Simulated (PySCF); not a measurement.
PySCF job for Ti(OH)3 (H₃O₃Ti), SMILES [OH][Ti]([OH])[OH] (connectivity only; charge and spin as stated), neutral, multiplicity 2, CAM-B3LYP/def2-TZVPD. Coordinates come from a B3LYP-D3(BJ)/def2-SVP optimisation. The spin state was assumed, not searched. The isomer is the one that the SMILES or the coordinates give; other isomers of the formula were not compared. One conformer was computed; it need not be the lowest.

```python
import numpy as np
from pyscf import gto, scf, dft, lo
from pyscf.data import radii
from pyscf.prop.polarizability import uks as pol

mol = gto.M(
    atom='''
    Ti    0.00000000   -0.00000000   -0.00000000
    O    -1.67399007   -0.65402780   -0.00000000
    H    -2.62300792   -0.50225463    0.00000000
    O     0.27059035    1.77673183    0.00000000
    H     0.87653870    2.52271881    0.00000000
    O     1.40339972   -1.12270403   -0.00000000
    H     1.74646922   -2.02046419    0.00000001
    ''',
    basis='def2-TZVPD',
    charge=0,
    spin=1,
    max_memory=1600,
    verbose=4,
)
mf = dft.UKS(mol, xc='cam-b3lyp').density_fit(auxbasis='def2-universal-jkfit')
mf.grids.level = 3
mf.conv_tol = 1e-10
mf.max_cycle = 100
mf.kernel()
fine, coarse = mf.grids, dft.Grids(mol).set(level=1).build(with_non0tab=True)
for _ in range(3):  # follow internal instabilities
    mf.grids = coarse
    mo, _, stable, _ = mf.stability(return_status=True, nroots=4)
    mf.grids = fine
    if stable:
        break
    mf.kernel(mf.make_rdm1(mo, mf.mo_occ))
mf.analyze()

# [left out here: the lines that compute and print the populations, bond orders and multipoles]
```

Log of the run:

```
[...]
spin_pop of  5 O 1s        0.00000
spin_pop of  5 O 2s       -0.00155
spin_pop of  5 O 3s        0.00014
spin_pop of  5 O 4s        0.00005
spin_pop of  5 O 5s        0.00013
spin_pop of  5 O 6s        0.00005
spin_pop of  5 O 2px      -0.00425
spin_pop of  5 O 2py      -0.00178
spin_pop of  5 O 2pz      -0.00956
spin_pop of  5 O 3px       0.00032
spin_pop of  5 O 3py       0.00009
spin_pop of  5 O 3pz       0.00036
spin_pop of  5 O 4px       0.00001
spin_pop of  5 O 4py       0.00002
spin_pop of  5 O 4pz       0.00002
spin_pop of  5 O 5px       0.00002
spin_pop of  5 O 5py       0.00002
spin_pop of  5 O 5pz      -0.00001
spin_pop of  5 O 3dxy     -0.00001
spin_pop of  5 O 3dyz     -0.00001
spin_pop of  5 O 3dz^2     0.00002
spin_pop of  5 O 3dxz      0.00004
spin_pop of  5 O 3dx2-y2    0.00000
spin_pop of  5 O 4dxy      0.00002
spin_pop of  5 O 4dyz      0.00001
spin_pop of  5 O 4dz^2     0.00001
spin_pop of  5 O 4dxz      0.00006
spin_pop of  5 O 4dx2-y2    0.00002
spin_pop of  5 O 5dxy      0.00003
spin_pop of  5 O 5dyz      0.00003
spin_pop of  5 O 5dz^2     0.00002
spin_pop of  5 O 5dxz      0.00007
spin_pop of  5 O 5dx2-y2    0.00003
spin_pop of  5 O 4f-3      0.00000
spin_pop of  5 O 4f-2      0.00000
spin_pop of  5 O 4f-1      0.00000
spin_pop of  5 O 4f+0      0.00000
spin_pop of  5 O 4f+1     -0.00000
spin_pop of  5 O 4f+2     -0.00000
spin_pop of  5 O 4f+3     -0.00000
spin_pop of  6 H 1s        0.00080
spin_pop of  6 H 2s        0.00001
spin_pop of  6 H 3s       -0.00001
spin_pop of  6 H 2px       0.00006
spin_pop of  6 H 2py       0.00002
spin_pop of  6 H 2pz       0.00001
spin_pop of  6 H 3px       0.00005
spin_pop of  6 H 3py       0.00004
spin_pop of  6 H 3pz       0.00004
 ** Mulliken Spin Density (per atom)  **
spin density of  0 Ti =      1.04368
spin density of  1 O =     -0.01558
spin density of  2 H =      0.00102
spin density of  3 O =     -0.01558
spin density of  4 H =      0.00102
spin density of  5 O =     -0.01558
spin density of  6 H =      0.00102
 ** Mulliken pop alpha/beta on meta-lowdin orthogonal AOs **
 ** Mulliken pop       alpha | beta **
pop of  0 Ti 1s        1.00000 | 1.00000
pop of  0 Ti 2s        0.99992 | 0.99992
pop of  0 Ti 3s        0.99993 | 0.99993
pop of  0 Ti 4s        0.27641 | 0.10051
pop of  0 Ti 5s        0.00179 | 0.00060
pop of  0 Ti 6s        0.00019 | 0.00012
pop of  0 Ti 2px       0.99998 | 0.99998
pop of  0 Ti 2py       0.99998 | 0.99998
pop of  0 Ti 2pz       0.99998 | 0.99998
pop of  0 Ti 3px       0.99946 | 0.99953
pop of  0 Ti 3py       0.99946 | 0.99953
pop of  0 Ti 3pz       0.99992 | 0.99988
pop of  0 Ti 4px       0.00251 | 0.00227
pop of  0 Ti 4py       0.00251 | 0.00227
pop of  0 Ti 4pz       0.00589 | 0.00412
pop of  0 Ti 5px       0.00062 | 0.00055
pop of  0 Ti 5py       0.00062 | 0.00055
pop of  0 Ti 5pz       0.00023 | 0.00020
pop of  0 Ti 6px       0.00021 | 0.00021
pop of  0 Ti 6py       0.00021 | 0.00021
pop of  0 Ti 6pz       0.00008 | 0.00004
pop of  0 Ti 3dxy      0.20962 | 0.19674
pop of  0 Ti 3dyz      0.13213 | 0.11968
pop of  0 Ti 3dz^2     0.87725 | 0.06443
pop of  0 Ti 3dxz      0.13213 | 0.11968
pop of  0 Ti 3dx2-y2    0.20961 | 0.19674
pop of  0 Ti 4dxy      0.00093 | 0.00094
pop of  0 Ti 4dyz      0.00037 | 0.00034
pop of  0 Ti 4dz^2     0.00065 | 0.00022
pop of  0 Ti 4dxz      0.00037 | 0.00034
pop of  0 Ti 4dx2-y2    0.00093 | 0.00094
pop of  0 Ti 5dxy      0.00023 | 0.00023
pop of  0 Ti 5dyz      0.00000 | 0.00000
pop of  0 Ti 5dz^2     0.00018 | 0.00014
pop of  0 Ti 5dxz      0.00000 | 0.00000
pop of  0 Ti 5dx2-y2    0.00023 | 0.00023
pop of  0 Ti 6dxy      0.00019 | 0.00019
pop of  0 Ti 6dyz      0.00000 | 0.00000
pop of  0 Ti 6dz^2     0.00028 | 0.00015
pop of  0 Ti 6dxz      0.00000 | 0.00000
pop of  0 Ti 6dx2-y2    0.00019 | 0.00019
pop of  0 Ti 4f-3      0.00053 | 0.00047
pop of  0 Ti 4f-2      0.00039 | 0.00037
pop of  0 Ti 4f-1      0.00010 | 0.00011
pop of  0 Ti 4f+0      0.00034 | 0.00040
pop of  0 Ti 4f+1      0.00010 | 0.00011
pop of  0 Ti 4f+2      0.00039 | 0.00037
pop of  0 Ti 4f+3      0.00092 | 0.00088
pop of  1 O 1s        0.99997 | 0.99997
pop of  1 O 2s        0.83324 | 0.83479
pop of  1 O 3s        0.00195 | 0.00181
pop of  1 O 4s        0.00032 | 0.00027
pop of  1 O 5s        0.00019 | 0.00006
pop of  1 O 6s        0.00006 | 0.00001
pop of  1 O 2px       0.72389 | 0.72517
pop of  1 O 2py       0.91301 | 0.91776
pop of  1 O 2pz       0.90192 | 0.91148
pop of  1 O 3px       0.00138 | 0.00122
pop of  1 O 3py       0.00351 | 0.00327
pop of  1 O 3pz       0.00396 | 0.00359
pop of  1 O 4px       0.00043 | 0.00042
pop of  1 O 4py       0.00024 | 0.00023
pop of  1 O 4pz       0.00015 | 0.00012
pop of  1 O 5px       0.00020 | 0.00017
pop of  1 O 5py       0.00034 | 0.00033
pop of  1 O 5pz       0.00026 | 0.00027
pop of  1 O 3dxy      0.00041 | 0.00041
pop of  1 O 3dyz      0.00030 | 0.00029
pop of  1 O 3dz^2     0.00055 | 0.00053
pop of  1 O 3dxz      0.00004 | 0.00003
pop of  1 O 3dx2-y2    0.00125 | 0.00126
pop of  1 O 4dxy      0.00013 | 0.00012
pop of  1 O 4dyz      0.00012 | 0.00010
pop of  1 O 4dz^2     0.00004 | 0.00003
pop of  1 O 4dxz      0.00018 | 0.00013
pop of  1 O 4dx2-y2    0.00021 | 0.00018
pop of  1 O 5dxy      0.00020 | 0.00019
pop of  1 O 5dyz      0.00006 | 0.00004
pop of  1 O 5dz^2     0.00007 | 0.00005
pop of  1 O 5dxz      0.00028 | 0.00020
pop of  1 O 5dx2-y2    0.00037 | 0.00033
pop of  1 O 4f-3      0.00012 | 0.00012
pop of  1 O 4f-2      0.00000 | 0.00000
pop of  1 O 4f-1      0.00001 | 0.00001
pop of  1 O 4f+0      0.00004 | 0.00004
pop of  1 O 4f+1      0.00015 | 0.00015
pop of  1 O 4f+2      0.00006 | 0.00006
pop of  1 O 4f+3      0.00021 | 0.00021
pop of  2 H 1s        0.31297 | 0.31217
pop of  2 H 2s        0.00374 | 0.00373
pop of  2 H 3s        0.00299 | 0.00299
pop of  2 H 2px       0.00042 | 0.00038
pop of  2 H 2py       0.00166 | 0.00161
pop of  2 H 2pz       0.00157 | 0.00156
pop of  2 H 3px       0.00023 | 0.00016
pop of  2 H 3py       0.00029 | 0.00026
pop of  2 H 3pz       0.00031 | 0.00027
pop of  3 O 1s        0.99997 | 0.99997
pop of  3 O 2s        0.83324 | 0.83479
pop of  3 O 3s        0.00195 | 0.00181
pop of  3 O 4s        0.00032 | 0.00027
pop of  3 O 5s        0.00019 | 0.00006
pop of  3 O 6s        0.00006 | 0.00001
pop of  3 O 2px       0.86000 | 0.86352
pop of  3 O 2py       0.77690 | 0.77941
pop of  3 O 2pz       0.90192 | 0.91148
pop of  3 O 3px       0.00306 | 0.00293
pop of  3 O 3py       0.00183 | 0.00156
pop of  3 O 3pz       0.00396 | 0.00359
pop of  3 O 4px       0.00032 | 0.00030
pop of  3 O 4py       0.00035 | 0.00034
pop of  3 O 4pz       0.00015 | 0.00012
pop of  3 O 5px       0.00033 | 0.00032
pop of  3 O 5py       0.00021 | 0.00018
pop of  3 O 5pz       0.00026 | 0.00027
pop of  3 O 3dxy      0.00132 | 0.00133
pop of  3 O 3dyz      0.00012 | 0.00008
pop of  3 O 3dz^2     0.00055 | 0.00053
pop of  3 O 3dxz      0.00023 | 0.00023
pop of  3 O 3dx2-y2    0.00034 | 0.00034
pop of  3 O 4dxy      0.00022 | 0.00019
pop of  3 O 4dyz      0.00024 | 0.00017
pop of  3 O 4dz^2     0.00004 | 0.00003
pop of  3 O 4dxz      0.00006 | 0.00006
pop of  3 O 4dx2-y2    0.00013 | 0.00011
pop of  3 O 5dxy      0.00043 | 0.00039
pop of  3 O 5dyz      0.00032 | 0.00022
pop of  3 O 5dz^2     0.00007 | 0.00005
pop of  3 O 5dxz      0.00002 | 0.00002
pop of  3 O 5dx2-y2    0.00014 | 0.00013
pop of  3 O 4f-3      0.00012 | 0.00012
pop of  3 O 4f-2      0.00004 | 0.00004
pop of  3 O 4f-1      0.00010 | 0.00010
pop of  3 O 4f+0      0.00004 | 0.00004
pop of  3 O 4f+1      0.00006 | 0.00006
pop of  3 O 4f+2      0.00002 | 0.00002
pop of  3 O 4f+3      0.00021 | 0.00021
pop of  4 H 1s        0.31297 | 0.31217
pop of  4 H 2s        0.00374 | 0.00373
pop of  4 H 3s        0.00299 | 0.00299
pop of  4 H 2px       0.00130 | 0.00128
pop of  4 H 2py       0.00077 | 0.00071
pop of  4 H 2pz       0.00157 | 0.00156
pop of  4 H 3px       0.00026 | 0.00025
pop of  4 H 3py       0.00025 | 0.00018
pop of  4 H 3pz       0.00031 | 0.00027
pop of  5 O 1s        0.99997 | 0.99997
pop of  5 O 2s        0.83324 | 0.83479
pop of  5 O 3s        0.00195 | 0.00181
pop of  5 O 4s        0.00032 | 0.00027
pop of  5 O 5s        0.00019 | 0.00006
pop of  5 O 6s        0.00006 | 0.00001
pop of  5 O 2px       0.87146 | 0.87571
pop of  5 O 2py       0.76544 | 0.76722
pop of  5 O 2pz       0.90192 | 0.91148
pop of  5 O 3px       0.00290 | 0.00258
pop of  5 O 3py       0.00200 | 0.00191
pop of  5 O 3pz       0.00396 | 0.00359
pop of  5 O 4px       0.00026 | 0.00025
pop of  5 O 4py       0.00041 | 0.00040
pop of  5 O 4pz       0.00015 | 0.00012
pop of  5 O 5px       0.00028 | 0.00026
pop of  5 O 5py       0.00026 | 0.00024
pop of  5 O 5pz       0.00026 | 0.00027
pop of  5 O 3dxy      0.00075 | 0.00076
pop of  5 O 3dyz      0.00009 | 0.00010
pop of  5 O 3dz^2     0.00055 | 0.00053
pop of  5 O 3dxz      0.00025 | 0.00021
pop of  5 O 3dx2-y2    0.00091 | 0.00091
pop of  5 O 4dxy      0.00017 | 0.00014
pop of  5 O 4dyz      0.00010 | 0.00008
pop of  5 O 4dz^2     0.00004 | 0.00003
pop of  5 O 4dxz      0.00021 | 0.00015
pop of  5 O 4dx2-y2    0.00018 | 0.00015
pop of  5 O 5dxy      0.00023 | 0.00020
pop of  5 O 5dyz      0.00014 | 0.00010
pop of  5 O 5dz^2     0.00007 | 0.00005
pop of  5 O 5dxz      0.00021 | 0.00015
pop of  5 O 5dx2-y2    0.00035 | 0.00032
pop of  5 O 4f-3      0.00012 | 0.00012
pop of  5 O 4f-2      0.00005 | 0.00005
pop of  5 O 4f-1      0.00013 | 0.00013
pop of  5 O 4f+0      0.00004 | 0.00004
pop of  5 O 4f+1      0.00003 | 0.00003
pop of  5 O 4f+2      0.00001 | 0.00001
pop of  5 O 4f+3      0.00021 | 0.00021
pop of  6 H 1s        0.31297 | 0.31217
pop of  6 H 2s        0.00374 | 0.00373
pop of  6 H 3s        0.00299 | 0.00299
pop of  6 H 2px       0.00139 | 0.00133
pop of  6 H 2py       0.00068 | 0.00067
pop of  6 H 2pz       0.00157 | 0.00156
pop of  6 H 3px       0.00028 | 0.00023
pop of  6 H 3py       0.00024 | 0.00020
pop of  6 H 3pz       0.00031 | 0.00027
In total            25.00000 | 24.00000
 [note: PySCF takes these on meta-Lowdin orbitals]
 ** Mulliken atomic charges   ( Nelec_alpha | Nelec_beta ) **
charge of  0Ti =      1.32775  (    10.85796      9.81428 )
charge of  1O =     -0.79528  (     4.38985      4.40543 )
charge of  2H =      0.35269  (     0.32416      0.32314 )
charge of  3O =     -0.79528  (     4.38985      4.40543 )
charge of  4H =      0.35269  (     0.32416      0.32314 )
charge of  5O =     -0.79528  (     4.38985      4.40543 )
charge of  6H =      0.35270  (     0.32416      0.32314 )
Dipole moment(X, Y, Z, Debye):  0.00003, -0.00002,  0.00000
Mulliken charges [ 1.8035 -0.8703  0.2692 -0.8703  0.2692 -0.8703  0.2692] spin [0.9864 0.003  0.0016 0.003  0.0016 0.003  0.0016]
lowdin charges [ 1.0596 -0.3689  0.0157 -0.3689  0.0157 -0.3689  0.0157] spin [0.9312 0.0187 0.0043 0.0187 0.0043 0.0187 0.0043]
meta_lowdin charges [ 1.3278 -0.7953  0.3527 -0.7953  0.3527 -0.7953  0.3527] spin [ 1.0437e+00 -1.5600e-02  1.0000e-03 -1.5600e-02  1.0000e-03 -1.5600e-02
  1.0000e-03]
bond order Ti1-O2: Mayer 0.737, Wiberg (Lowdin) 1.617
bond order Ti1-H3: Mayer 0.029, Wiberg (Lowdin) 0.122
bond order O2-H3: Mayer 0.942, Wiberg (Lowdin) 1.337
bond order Ti1-O4: Mayer 0.737, Wiberg (Lowdin) 1.617
bond order O2-O4: Mayer 0.055, Wiberg (Lowdin) 0.119
bond order Ti1-H5: Mayer 0.029, Wiberg (Lowdin) 0.122
bond order O4-H5: Mayer 0.942, Wiberg (Lowdin) 1.337
bond order Ti1-O6: Mayer 0.737, Wiberg (Lowdin) 1.617
bond order O2-O6: Mayer 0.055, Wiberg (Lowdin) 0.119
bond order O4-O6: Mayer 0.055, Wiberg (Lowdin) 0.119
bond order Ti1-H7: Mayer 0.029, Wiberg (Lowdin) 0.122
bond order O6-H7: Mayer 0.942, Wiberg (Lowdin) 1.337
dipole / D [ 0. -0.  0.] traceless quadrupole (Buckingham) / D A [[ 2.2229 -0.      0.    ]
 [-0.      2.2229 -0.    ]
 [ 0.     -0.     -4.4458]]
ESP charges [ 1.105  -0.8171  0.4495 -0.8228  0.4526 -0.8166  0.4494]
Isotropic polarizability 48.4947639358
Polarizability anisotropy 10.7232669509
```

Self-consistency was reached.

Cost: around 2.8 core-minutes (rough).
